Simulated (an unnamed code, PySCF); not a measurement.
C5H12OSi (SMILES C=CC[Si](C)(C)O), singlet, at a GFN2-xTB geometry, with bond 15-5 at 2.4 times its length. Base run: CASSCF(6,6)/STO-3G (PySCF).

Here is a job for PySCF.
```python
from pyscf import gto, scf, mcscf
import numpy

mol = gto.Mole()
mol.atom = '''
    C     1.677862    1.708517   -1.668138
    C     1.579403    0.445279   -1.288922
    C     1.376325   -0.003462    0.112741
    Si   -0.494547   -0.310198    0.445475
    C    -1.114034   -1.705530   -0.695278
    C    -0.814032   -0.707077    2.272768
    O    -1.315857    1.078599    0.174168
    H     1.796462    1.990934   -2.700553
    H     1.661804    2.514532   -0.951951
    H     1.599730   -0.341259   -2.032517
    H     1.946718   -0.911659    0.296831
    H     1.734017    0.761579    0.801606
    H    -2.178797   -1.870336   -0.560060
    H    -0.952954   -1.464266   -1.742352
    H     0.094138   -3.962408   -0.216345
    H    -0.351069   -1.643543    2.565111
    H    -0.427424    0.072803    2.920303
    H    -1.878831   -0.790523    2.460955
    H    -1.121649    1.615257   -0.590673
'''
mol.basis = 'sto-3g'
mol.charge = 0
mol.spin = 0
mol.verbose = 4
mol.build()

mf = scf.RHF(mol)
mf.kernel()
mc = mcscf.CASSCF(mf, 6, 6)
mc.fix_spin_(ss=0.0)
mc.kernel()
occ = numpy.linalg.eigvalsh(mc.fcisolver.make_rdm1(mc.ci, mc.ncas, mc.nelecas))[::-1]
ss = mc.fcisolver.spin_square(mc.ci, mc.ncas, mc.nelecas)[0]
print('natural occupations', occ.round(4), ' <S^2>', round(ss, 4))
```

Programs used: unnamed code, PySCF; a row that names a program was run with it.

The base run was repeated with changes; each row names its change, and settings that it needs were set with it.

| change | ΔE vs base (mEh) | natural occupations | <S^2> of the state | outcome |
|---|---|---|---|---|
| base | 0.000 | 1.98 1.89 1.32 0.68 0.11 0.02 | 0.00 | converged |
| solver = newton | - | - | - | not converged |
| active space = 8 electrons, 6 orbitals | 13.536 | 2.00 2.00 1.89 1.31 0.69 0.11 | 0.00 | converged |
| code = unnamed | 0.042 | - | - | converged |
| active space = 6 electrons, 5 orbitals | 13.601 | 2.00 1.89 1.31 0.69 0.11 | 0.00 | converged |
| orbitals = fixed (CASCI) | [?] | [?] | 0.00 | converged |
| active space = 4 electrons, 4 orbitals | 14.456 | 1.89 1.31 0.69 0.11 | 0.00 | converged |
| code = unnamed; correction = SC-NEVPT2, all electrons | [?] | - | - | converged |
| active space = 6 electrons, 4 orbitals | [?] | [?] | 0.00 | converged |
| state_average = 2 states | 0.898 | - | - | converged |
| active space = 10 electrons, 8 orbitals | 0.480 | 2.00 2.00 1.98 1.89 1.31 0.69 0.11 0.02 | 0.00 | converged |

Problem. What belongs in the gaps?

Solution. 
- orbitals = fixed (CASCI), ΔE vs base (mEh): 44.375
- orbitals = fixed (CASCI), natural occupations: 2.00 1.95 1.32 0.68 0.05 0.00
- code = unnamed; correction = SC-NEVPT2, all electrons, ΔE vs base (mEh): -287.9
- active space = 6 electrons, 4 orbitals, ΔE vs base (mEh): 55.174
- active space = 6 electrons, 4 orbitals, natural occupations: 2.00 2.00 1.31 0.69

Active orbitals are taken around the Fermi level unless the row says otherwise; CASSCF can end in different local minima, and two programs can end on different orbitals. State-averaged rows give the lowest state.
